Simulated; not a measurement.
Values are calculated unless marked as measured or tabulated.
Species: Po+. Configuration: [Hg] 6p3.

Level of theory: scalar-relativistic Kohn-Sham, PBE, spin-unpolarised, spherical densities, finite nucleus; Fermi nuclear charge, rms radius 5.5628 fm (a radial shooting solver on a logarithmic mesh with Libxc functionals).

Energy parts (eV):
| part | energy |
|---|---|
| total | -603687.42 |
| kinetic | 686651.79 |
| electron-nucleus | -1509649.00 |
| Hartree | 230260.92 |
| exchange-correlation | -10951.13 |

Orbitals (lengths in bohr, moments of r in powers of bohr):
| orbital | occ. | eigenvalue (eV) | <r> | <1/r> |
|---|---|---|---|---|
| 1s | 2 | -93219.22 | 0.01554 | 105.2 |
| 2s | 2 | -16833.13 | 0.06539 | 24.73 |
| 2p | 6 | -14366.24 | 0.05968 | 21.54 |
| 3s | 2 | -4092.085 | 0.1687 | 9.161 |
| 3p | 6 | -3389.366 | 0.1711 | 8.241 |
| 3d | 10 | -2692.855 | 0.1551 | 7.718 |
| 4s | 2 | -958.2497 | 0.3701 | 3.958 |
| 4p | 6 | -727.9364 | 0.3954 | 3.546 |
| 4d | 10 | -467.5632 | 0.4143 | 3.193 |
| 4f | 14 | -181.7540 | 0.4290 | 2.814 |
| 5s | 2 | -180.3283 | 0.8095 | 1.692 |
| 5p | 6 | -114.7765 | 0.9207 | 1.454 |
| 5d | 10 | -41.7777 | 1.172 | 1.119 |
| 6s | 2 | -24.9610 | 2.016 | 0.6377 |
| 6p | 3 | -12.9728 | 2.624 | 0.4816 |
| 7s | 0 | -5.1745 | 5.232 | 0.2395 |

The highest occupied level is 6p at -12.973 eV. The density falls to 0.001 e/bohr^3 at r = 4.36 bohr. Summed over all electrons, <r^2> = 62.62 bohr^2, which gives a Langevin (diamagnetic) susceptibility term of -49.6 x 10^-6 cm^3/mol.

Run time: the calculation behind this took 0.18 s of wall time on one thread (processor not recorded).
